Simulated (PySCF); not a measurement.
Isomers of C4H9F3Si2.

All values: B3LYP/def2-SVPD (PySCF) at PBE0-D3(BJ)/def2-SVP geometries, gas phase, one conformer each. Core orbitals are frozen in the response; Δα² is half the sum of the squared differences of the principal polarisabilities.

Problem. Rank by dipole moment, highest first.
A. `[CH3:1][Si@H:2]1[CH2:3][Si@H:4]([C:5]([F:6])([F:7])[F:8])[CH2:9]1` with C1–Si2–C3–Si4 129°, Si2–C3–Si4–C5 99°, C3–Si4–C9–Si2 11°, C1–Si2–C9–Si4 -129°
B. `[CH2:1]=[CH:2][SiH2:3][CH2:4][SiH2:5][C:6]([F:7])([F:8])[F:9]` with C1–C2–Si3–C4 -117°, C2–Si3–C4–Si5 -166°, Si3–C4–Si5–C6 -54°
C. `[F:1][C:2]([F:3])([F:4])[Si@H:5]1[CH2:6][CH2:7][CH2:8][SiH2:9]1` with C2–Si5–C6–C7 136°, Si5–C6–C7–C8 -49°, C6–C7–C8–Si9 54°, C7–C8–Si9–Si5 -30°
D. `[CH3:1][SiH2:2]/[CH:3]=[C:4](\[SiH3:5])[C:6]([F:7])([F:8])[F:9]` with C1–Si2–C3–C4 95°
E. `[F:1][C:2]([F:3])([F:4])[CH:5]1[CH2:6][SiH2:7][SiH2:8][CH2:9]1` with C2–C5–C6–Si7 -78°, C5–C6–Si7–Si8 -25°, C6–Si7–Si8–C9 1°, Si7–Si8–C9–C5 23°
F. `[CH3:1][SiH2:2]/[CH:3]=[C:4](/[SiH3:5])[C:6]([F:7])([F:8])[F:9]` with C1–Si2–C3–C4 -84°

Solution. A (3.41 D), B (3.20 D), C (3.03 D), D (2.64 D), E (2.23 D), F (2.07 D).

Problem. Rank by HOMO–LUMO gap, lowest first.
A. `[F:1][C:2]([F:3])([F:4])[SiH2:5][SiH2:6][CH:7]1[CH2:8][CH2:9]1` with C2–Si5–Si6–C7 -179°, Si5–Si6–C7–C8 -80°
B. `[CH2:1]=[CH:2][SiH2:3][CH2:4][SiH2:5][C:6]([F:7])([F:8])[F:9]` with C1–C2–Si3–C4 -117°, C2–Si3–C4–Si5 -166°, Si3–C4–Si5–C6 -54°
C. `[CH3:1][Si@H:2]1[CH2:3][Si@H:4]([C:5]([F:6])([F:7])[F:8])[CH2:9]1` with C1–Si2–C3–Si4 129°, Si2–C3–Si4–C5 99°, C3–Si4–C9–Si2 11°, C1–Si2–C9–Si4 -129°
D. `[F:1][C:2]([F:3])([F:4])[Si@H:5]1[CH2:6][CH2:7][CH2:8][SiH2:9]1` with C2–Si5–C6–C7 136°, Si5–C6–C7–C8 -49°, C6–C7–C8–Si9 54°, C7–C8–Si9–Si5 -30°
E. `[CH3:1][SiH2:2]/[CH:3]=[C:4](\[SiH3:5])[C:6]([F:7])([F:8])[F:9]` with C1–Si2–C3–C4 95°

Solution. E (6.39 eV), B (6.95 eV), D (7.17 eV), A (7.42 eV), C (7.62 eV).

Problem. Rank by HOMO energy, highest first.
A. `[F:1][C:2]([F:3])([F:4])[SiH2:5][SiH2:6][CH:7]1[CH2:8][CH2:9]1` with C2–Si5–Si6–C7 -179°, Si5–Si6–C7–C8 -80°
B. `[CH3:1][SiH2:2]/[CH:3]=[C:4](/[SiH3:5])[C:6]([F:7])([F:8])[F:9]` with C1–Si2–C3–C4 -84°
C. `[F:1][C:2]([F:3])([F:4])[CH:5]1[CH2:6][SiH2:7][SiH2:8][CH2:9]1` with C2–C5–C6–Si7 -78°, C5–C6–Si7–Si8 -25°, C6–Si7–Si8–C9 1°, Si7–Si8–C9–C5 23°
D. `[F:1][C:2]([F:3])([F:4])[C@@H:5]1[CH2:6][CH2:7][SiH2:8][SiH2:9]1` with C2–C5–C6–C7 179°, C5–C6–C7–Si8 53°, C6–C7–Si8–Si9 -27°, C7–Si8–Si9–C5 0°

Solution. C (-7.55 eV), D (-7.73 eV), A (-7.94 eV), B (-8.19 eV).

All values together:

| SMILES | μ (D) | HOMO (eV) | LUMO (eV) | α (Å³) | Δα (Å³) | ΔSCF removal energy (eV) |
| --- | --- | --- | --- | --- | --- | --- |
| FC(F)(F)[SiH2][SiH2]C1CC1 | 3.55 | -7.94 | -0.52 | 15.88 | 5.38 | 9.82 |
| C[SiH2]/C=C(\[SiH3])C(F)(F)F | 2.64 | -8.19 | -1.80 | 15.81 | 5.09 | 10.11 |
| FC(F)(F)[Si@H]1CCC[SiH2]1 | 3.03 | -7.67 | -0.50 | 15.44 | 3.06 | 9.66 |
| C[Si@H]1C[Si@H](C(F)(F)F)C1 | 3.41 | -7.74 | -0.11 | 14.95 | 4.37 | 9.64 |
| C=C[SiH2]C[SiH2]C(F)(F)F | 3.20 | -7.83 | -0.89 | 15.83 | 6.43 | 9.91 |
| FC(F)(F)C1C[SiH2][SiH2]C1 | 2.23 | -7.55 | -0.22 | 15.34 | 2.62 | 9.58 |
| FC(F)(F)[C@@H]1CC[SiH2][SiH2]1 | 2.59 | -7.73 | -0.40 | 15.45 | 3.79 | 9.74 |
| C[SiH2]/C=C(/[SiH3])C(F)(F)F | 2.07 | -8.19 | -1.84 | 16.09 | 6.28 | 10.07 |

Conformers: `[F:1][C:2]([F:3])([F:4])[SiH2:5][SiH2:6][CH:7]1[CH2:8][CH2:9]1` with C2–Si5–Si6–C7 -179°, Si5–Si6–C7–C8 -80°; `[CH3:1][SiH2:2]/[CH:3]=[C:4](\[SiH3:5])[C:6]([F:7])([F:8])[F:9]` with C1–Si2–C3–C4 95°; `[F:1][C:2]([F:3])([F:4])[Si@H:5]1[CH2:6][CH2:7][CH2:8][SiH2:9]1` with C2–Si5–C6–C7 136°, Si5–C6–C7–C8 -49°, C6–C7–C8–Si9 54°, C7–C8–Si9–Si5 -30°; `[CH3:1][Si@H:2]1[CH2:3][Si@H:4]([C:5]([F:6])([F:7])[F:8])[CH2:9]1` with C1–Si2–C3–Si4 129°, Si2–C3–Si4–C5 99°, C3–Si4–C9–Si2 11°, C1–Si2–C9–Si4 -129°; `[CH2:1]=[CH:2][SiH2:3][CH2:4][SiH2:5][C:6]([F:7])([F:8])[F:9]` with C1–C2–Si3–C4 -117°, C2–Si3–C4–Si5 -166°, Si3–C4–Si5–C6 -54°; `[F:1][C:2]([F:3])([F:4])[CH:5]1[CH2:6][SiH2:7][SiH2:8][CH2:9]1` with C2–C5–C6–Si7 -78°, C5–C6–Si7–Si8 -25°, C6–Si7–Si8–C9 1°, Si7–Si8–C9–C5 23°; `[F:1][C:2]([F:3])([F:4])[C@@H:5]1[CH2:6][CH2:7][SiH2:8][SiH2:9]1` with C2–C5–C6–C7 179°, C5–C6–C7–Si8 53°, C6–C7–Si8–Si9 -27°, C7–Si8–Si9–C5 0°; `[CH3:1][SiH2:2]/[CH:3]=[C:4](/[SiH3:5])[C:6]([F:7])([F:8])[F:9]` with C1–Si2–C3–C4 -84°.

Problem. By how much does the ΔSCF value exceed −ε(HOMO) over the species that have both?

Solution. By 1.88 to 2.08 eV, 1.96 eV on average, over 8 species.

Timing: 8 timed runs behind this (TDDFT B3LYP/def2-SVPD; inputs of 18 atoms) took 2.8 to 16 min of wall time each (median 8.6 min), on one thread of various Arm Neoverse and Intel Xeon processors. The hosts were shared with other jobs, which can slow a run.
